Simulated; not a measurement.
Reactions of C$_{2}$H$_{6}$AlClSi, SMILES `[AlH2][C]1(Cl)C[SiH2]1`.

Gas-phase electronic energies from the program, PBE0-D4/def2-TZVP geometries. CBS: MP2 limit from def2 TZ/QZ plus the TZ coupled-cluster correction, frozen cores. This one scheme is used for every species. DFT in def2-TZVPP. Elements past krypton have def2 core potentials. For I outer-core shells are correlated without core-valence functions, which leaves a few kJ/mol of doubt a bond. One conformer a species, not always the lowest. Close contacts that the SMILES don't draw, and that count in the energies: Cl···Al 2.46 Å in `[AlH2][C]1(Cl)C[SiH2]1`.

| reaction | CCSD(T)/CBS(def2) (kJ/mol) |
| --- | --- |
| `[AlH2][C]1(Cl)C[SiH2]1` + `C[SiH2]N` → `C[SiH](N)[AlH2]` + `ClC1C[SiH2]1` | 35 |
| `[AlH2][C]1(Cl)C[SiH2]1` + H₂S → `[AlH2][SH]` + `ClC1C[SiH2]1` | -100 |
| `[AlH2][C]1(Cl)C[SiH2]1` + `N=C[SiH3]` → `[AlH2]/[N]=C\[SiH3]` + `ClC1C[SiH2]1` | -60 |
| `[AlH2][C]1(Cl)C[SiH2]1` + HI → `[AlH2][I]` + `ClC1C[SiH2]1` | -139 |
| `[AlH2][C]1(Cl)C[SiH2]1` + `BNC` → `CN[BH][AlH2]` + `ClC1C[SiH2]1` | ? |
| `[AlH2][C]1(Cl)C[SiH2]1` + H₂ → `ClC1C[SiH2]1` + `[AlH3]` | ? |
| `[AlH2][C]1(Cl)C[SiH2]1` + `CBC` → `CB[CH2][AlH2]` + `ClC1C[SiH2]1` | -9 |

(1) Fill in the missing values. (Estimate.)

Largest T1 diagnostic: 0.015, for `[AlH2]/[N]=C\[SiH3]`.

Results:

(1) Computed: `[AlH2][C]1(Cl)C[SiH2]1` + `BNC` → `CN[BH][AlH2]` + `ClC1C[SiH2]1`: +55.8 kJ/mol; `[AlH2][C]1(Cl)C[SiH2]1` + H₂ → `ClC1C[SiH2]1` + `[AlH3]`: +6.8 kJ/mol.

Wall times of runs on species here (2 to 12 atoms): PBE0-D4/def2-TZVPP single point (16 runs), 0.05 to 4.2 s each; PBE0-D4/def2-TZVP relaxation (16 runs), 0.15 s to 1.7 min each; CCSD(T)/def2-TZVPP single point (16 runs), 0.1 s to 8.4 min each; PBE0-D4/def2-TZVP vibrational analysis (14 runs), 0.15 s to 3.1 min each. They ran on 2 to 4 threads of various AMD EPYC, Arm Neoverse and Intel Xeon processors (where recorded). Some hosts were shared with other jobs. The program was a development build.
